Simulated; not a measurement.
Reactions of C$_{6}$H$_{10}$, SMILES `C=CCCC=C`.

Gas-phase electronic energies from the program, PBE0-D4/def2-TZVP geometries. CBS: MP2 limit from def2 TZ/QZ plus the TZ coupled-cluster correction, frozen cores. This one scheme is used for every species. Functionals use def2-TZVPP. Elements past krypton have def2 core potentials. For Ge, Sn outer-core shells are correlated without core-valence functions, which leaves a few kJ/mol of doubt a bond. Scalar relativity is left out up to krypton. Each species was taken in one conformer, which may not be the lowest.

```
                                                              reaction  CCSD(T)/CBS(def2) (kJ/mol)
                           `C=CCCC=C` + `C1CO1` → `C=CCC1CO1` + `C=CC`                         -17
                  `C=CCCC=C` + `CO[SiH2]N` → `C=C[SiH](N)OC` + `C=CCC`                         -38
                               `C=CCCC=C` + `CCS` → `C=CCSCC` + `C=CC`                          -5
                                 `C=CCCC=C` + `BN` → `BNC=C` + `C=CCC`                           ?
                             `C=CCCC=C` + `OCCO` → `C=COCCO` + `C=CCC`                           ?
                                   `C=CCCC=C` + NH₃ → `C=CCN` + `C=CC`                          44
                     `C=CCCC=C` + `[SnH4]` → `C=C[CH2][SnH3]` + `C=CC`                         -29
                                   `C=CCCC=C` + H₂O → `C=CCCO` + `C=C`                           ?
`C=CCCC=C` + `Cl[SiH2][NH][GeH3]` → `C=C[N]([GeH3])[SiH2]Cl` + `C=CCC`                          10
```

**Question.** Fill in the missing values. (Best estimate.)

**Answer.** The calculation gave: `C=CCCC=C` + `BN` → `BNC=C` + `C=CCC`: +8.2 kJ/mol; `C=CCCC=C` + `OCCO` → `C=COCCO` + `C=CCC`: +13.2 kJ/mol; `C=CCCC=C` + H₂O → `C=CCCO` + `C=C`: +59.0 kJ/mol.

Largest T1 diagnostic: 0.013, for `[SnH4]`.

Wall-clock times of runs on species here (3 to 16 atoms): PBE0-D4/def2-TZVPP single point (22 runs), 0.2 to 21 s each on 2 to 4 threads, plus one NVIDIA H100 GPU for 5 of the runs; PBE0-D4/def2-TZVP vibrational analysis (15 runs), 0.8 s to 13 min each on 2 to 4 threads, plus one NVIDIA H100 GPU for 2 of the runs. They ran on various AMD EPYC, Arm Neoverse and Intel Xeon processors (where recorded). Some hosts and some GPUs were shared, so the times are rough. The program was a development build.
